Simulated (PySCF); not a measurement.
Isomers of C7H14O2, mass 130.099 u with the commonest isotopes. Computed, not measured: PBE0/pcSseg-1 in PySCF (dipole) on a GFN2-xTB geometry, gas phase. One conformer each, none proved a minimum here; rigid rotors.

Problem. Order these by radius of gyration √(Σ m r²/M), largest first.
A. `[OH:1][CH2:2][C@@H:3]1[CH2:4][CH2:5][CH2:6][CH2:7][O:8][CH2:9]1` with H–O1–C2–C3 57°, O1–C2–C3–C4 -176°, C2–C3–C4–C5 169°, C3–C4–C5–C6 88°, C4–C5–C6–C7 -47°, C5–C6–C7–O8 -30°
B. `[CH3:1][CH:2]([CH3:3])[C@@H:4]([CH3:5])[CH2:6][O:7][CH:8]=[O:9]` with C1–C2–C4–C5 176°, C2–C4–C6–O7 -63°, C4–C6–O7–C8 112°, C6–O7–C8–O9 2°
C. `[CH3:1][CH2:2][C:3]([CH3:4])([CH3:5])[C:6](=[O:7])[O:8][CH3:9]` with C1–C2–C3–C4 61°, C2–C3–C6–O7 124°, C3–C6–O8–C9 -179°

Solution. A (2.185 Å), B (2.153 Å), C (2.038 Å).

Problem. Order these by rotational constant B, largest first.
A. `[CH3:1][CH2:2][C:3]([CH3:4])([CH3:5])[C:6](=[O:7])[O:8][CH3:9]` with C1–C2–C3–C4 61°, C2–C3–C6–O7 124°, C3–C6–O8–C9 -179°
B. `[CH3:1][CH:2]([CH3:3])[C@@H:4]([CH3:5])[CH2:6][O:7][CH:8]=[O:9]` with C1–C2–C4–C5 176°, C2–C4–C6–O7 -63°, C4–C6–O7–C8 112°, C6–O7–C8–O9 2°
C. `[OH:1][CH2:2][C@@H:3]1[CH2:4][CH2:5][CH2:6][CH2:7][O:8][CH2:9]1` with H–O1–C2–C3 57°, O1–C2–C3–C4 -176°, C2–C3–C4–C5 169°, C3–C4–C5–C6 88°, C4–C5–C6–C7 -47°, C5–C6–C7–O8 -30°

Solution. A (1267 MHz), B (1194 MHz), C (1052 MHz).

Problem. Order these by rotational constant A, smallest first.
A. `[CH3:1][CH:2]([CH3:3])[C@@H:4]([CH3:5])[CH2:6][O:7][CH:8]=[O:9]` with C1–C2–C4–C5 176°, C2–C4–C6–O7 -63°, C4–C6–O7–C8 112°, C6–O7–C8–O9 2°
B. `[CH3:1][CH2:2][C:3]([CH3:4])([CH3:5])[C:6](=[O:7])[O:8][CH3:9]` with C1–C2–C3–C4 61°, C2–C3–C6–O7 124°, C3–C6–O8–C9 -179°
C. `[OH:1][CH2:2][C@@H:3]1[CH2:4][CH2:5][CH2:6][CH2:7][O:8][CH2:9]1` with H–O1–C2–C3 57°, O1–C2–C3–C4 -176°, C2–C3–C4–C5 169°, C3–C4–C5–C6 88°, C4–C5–C6–C7 -47°, C5–C6–C7–O8 -30°

Solution. B (2073 MHz), A (2231 MHz), C (3041 MHz).

| SMILES | point group | Ia (u·Å²) | Ib (u·Å²) | Ic (u·Å²) | κ | μa (D) | μb (D) | μc (D) |
| --- | --- | --- | --- | --- | --- | --- | --- | --- |
| CC(C)[C@@H](C)COC=O | C1 | 226.57 | 423.18 | 556.78 | -0.57 | 1.28 | 1.56 | 0.08 |
| CCC(C)(C)C(=O)OC | C1 | 243.74 | 398.92 | 437.86 | -0.75 | 0.12 | 0.58 | 1.76 |
| OC[C@@H]1CCCCOC1 | C1 | 166.17 | 480.48 | 595.03 | -0.82 | 0.81 | 1.80 | 0.02 |

Cost: 3 timed runs behind this (PBE0/pcSseg-1 NMR shielding; inputs of 23 atoms) took 32 to 52 s of wall time each, on one thread of Arm Neoverse V1 (where recorded). Some hosts were shared, so the times are rough.
